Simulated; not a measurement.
This geometry of BrH + CH6SSi (11 atoms, charge 0, multiplicity 1) is a first-order saddle point.

These are results of RKS PBE0-D4/def2-SVP, not measurements.

```xyz
11
Properties=species:S:1:pos:R:3
Si -0.633 -0.062 0.230
S 1.037 -1.901 0.272
H -1.512 -1.135 -0.373
H -1.413 0.306 1.443
C -0.341 1.138 -1.170
H 1.799 -0.982 1.019
Br 1.404 1.003 1.595
H 0.485 -2.472 1.366
H -1.246 1.195 -1.796
H -0.069 2.129 -0.783
H 0.488 0.781 -1.802
```

(1) Which two structures does it join? (They come from a converged band through this point; their orientation in space is the band's.)

(2) How far does it lie above each of them?

Answers

(1) Bonds broken: Si1–S2, H6–Br7. Bonds formed: Si1–Br7, S2–H6. BrH + CH6SSi becomes CH5BrSi + H2S.

Initial state:

```xyz
11
Properties=species:S:1:pos:R:3
Si -0.862 -0.469 -0.077
S 0.912 -1.707 0.183
H -1.948 -1.293 -0.686
H -1.312 0.004 1.265
C -0.341 0.936 -1.189
H 1.784 0.015 1.436
Br 2.069 1.266 2.112
H 0.411 -2.437 1.204
H -1.201 1.591 -1.400
H 0.441 1.537 -0.700
H 0.047 0.558 -2.148
```

Final state:

```xyz
11
Properties=species:S:1:pos:R:3
Si -0.980 0.537 0.589
S 1.935 -2.092 -0.180
H -1.368 -0.899 0.699
H -2.138 1.389 0.985
C -0.330 0.969 -1.101
H 1.963 -1.190 0.827
Br 0.609 0.900 2.137
H 0.915 -2.767 0.390
H -1.133 0.856 -1.848
H 0.031 2.008 -1.130
H 0.495 0.290 -1.367
```

(2) 1.17 eV above the first and 1.43 eV above the second. This is the barrier of this one path; another mechanism may lie lower. The orbitals stay closed-shell, which can raise the energy where a bond breaks towards radicals; this wasn't checked here.

The run took 8.5 min on 2 threads of Intel(R) Xeon(R) Platinum 8488C (Sapphire Rapids), on a shared host, peak memory 0.32 GiB.
